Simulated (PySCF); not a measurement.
**Successive ionisation energies of nobelium**

Calculated with PySCF 2.14, two-component X2C-1e (Gaussian nucleus, no Breit or QED terms), each ion in its own even-tempered basis; GMP2 freezes the deep shells of the larger ions and drops the highest virtual spinors; eV.

| ion | configuration | GHF (spin-free) | GHF (screened spin-orbit) | GMP2 (screened spin-orbit) | NIST | kind |
| --- | --- | --- | --- | --- | --- | --- |
| No(92+) | [Ne] | 33353.2 | 31737.5 | 31739.3 | 31700 ± 400 | theoretical |
| No(93+) | [He] 2s2 2p5 | 33844.1 | 32218.4 | 32220.3 | 32200 ± 400 | theoretical |
| No(94+) | [He] 2s2 2p4 | 34338.3 | 32742.4 | 32743.4 | 32700 ± 400 | theoretical |
| No(95+) | [He] 2s2 2p3 | 34991.8 | 33230.6 | 33231.5 | 33200 ± 400 | theoretical |
| No(96+) | [He] 2s2 2p2 | 35494.2 | 40585.2 | 40587.4 | 40500 ± 400 | theoretical |
| No(97+) | [He] 2s2 2p1 | 36000.4 | 41253.1 | 41249.7 | 41200 ± 400 | theoretical |
| No(98+) | [He] 2s2 | 42155.0 | 42155.0 | 42162.1 | 42100 ± 500 | theoretical |
| No(99+) | [He] 2s1 | 42701.3 | 42701.3 | 42701.6 | 42632 ± 6 | theoretical |
| No(100+) | 1s2 | 166629.5 | 166629.5 | 166632.8 | 166050 ± 7 | theoretical |
| No(101+) | 1s1 | 169195.2 | 169195.2 | 169195.2 | 168804 ± 7 | theoretical |

(1) Where is the largest relative jump?

Results:

(1) From No(99+) to No(100+): 42701.6 to 166632.8 eV, where the electron removed from 1s2 comes from a deeper shell or subshell.
